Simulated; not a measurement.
Question: The mendelevium ion Md2+, configuration [Rn] 5f13 (the NIST ground configuration). Calculated with a radial shooting solver on a logarithmic mesh with Libxc functionals: Dirac Kohn-Sham, PBEsol, spin-unpolarised, spherical densities, point nucleus; open shells are shared between the two j in proportion to 2j + 1. Some entries of the table are withheld. Estimate them.

orbital,occ.,eigenvalue (eV),r(max) (bohr)
1s1/2,2,-146211.5,0.006742
2s1/2,2,-28335.98,0.04173
2p1/2,2,-27385.05,0.02890
2p3/2,4,-21218.03,0.03910
3s1/2,2,-7365.502,0.1186
3p1/2,2,(1),0.1092
3p3/2,4,(2),0.1292
3d3/2,4,-4835.943,0.09855
3d5/2,6,-4559.057,0.1037
4s1/2,2,-1982.377,0.2629
4p1/2,2,-1784.945,0.2582
4p3/2,4,-1387.894,0.2960
4d3/2,4,-1084.604,0.2824
4d5/2,6,-1014.700,0.2928
4f5/2,6,-614.8653,0.2437
4f7/2,8,-595.3290,0.2481
5s1/2,2,-467.5095,0.5336
5p1/2,2,-385.8761,0.5443
5p3/2,4,-281.9509,0.6192
5d3/2,4,-164.6959,0.6539
5d5/2,6,-149.4369,0.6772
6s1/2,2,(3),1.119
6p1/2,2,-52.5166,(4)
6p3/2,4,-36.8093,(5)
5f5/2,5.57143,-21.3220,0.7976
5f7/2,7.42857,-19.1704,0.8152

Answer: 
(1) 3p1/2 eigenvalue (eV): -6936.984
(2) 3p3/2 eigenvalue (eV): -5481.283
(3) 6s1/2 eigenvalue (eV): -76.6838
(4) 6p1/2 r(max) (bohr): 1.213
(5) 6p3/2 r(max) (bohr): 1.439

Cost: the run behind this took 0.25 s of wall time on one thread (processor not recorded).
